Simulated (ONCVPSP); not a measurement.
## PBEsol ONCV dataset for samarium (Sm), scalar-relativistic all-electron reference.

```json
{
  "Element": "samarium",
  "Generator": "ONCVPSP 4.0.1",
  "Type": "optimised norm-conserving Vanderbilt (ONCV)",
  "Functional": "PBEsol",
  "Relativity": "scalar-relativistic",
  "Frozen core": "[Kr] 4d10",
  "Valence charge": "16",
  "Reference configuration": "4f6 5s2 5p6 5d1 6s1",
  "Partial waves": "5s+6s: rc 2.20 bohr, ncon 5, nbas 8, qcut 6.8 1/bohr, 2 projectors; 5p: rc 1.85 bohr, ncon 5, nbas 9, qcut 4 1/bohr, 2 projectors, debl 0.9 Ha; 5d: rc 3.35 bohr, ncon 3, nbas 8, qcut 3.7 1/bohr, 1 projector; 4f: rc 0.75 bohr, ncon 4, nbas 7, qcut 17.3 1/bohr, local",
  "Local potential": "the f channel",
  "Core correction": "none"
}
```

All-electron outer shells of the reference configuration (PBEsol, scalar-relativistic, ld1.x):

```tsv
shell	level (eV)	outermost node (bohr)	outermost maximum (bohr)
4d	-127.69	0.28	0.59
5s	-42.19	0.69	1.27
5p	-22.21	0.74	1.43
6s	-3.24	1.71	3.75
4f	-1.49	–	0.61
5d	-1.14	0.84	2.25
```

(1) Does the generator finish with these settings?

Results:

(1) No. ONCVPSP 4.0.1 stopped with "sratom123: lschfb convergence ERROR n,l,iter= 4 3 4": the all-electron bound-state solver failed for one shell.

Run time: the ONCVPSP run behind this lasted 0.06 s of wall time on one thread (processor not recorded).
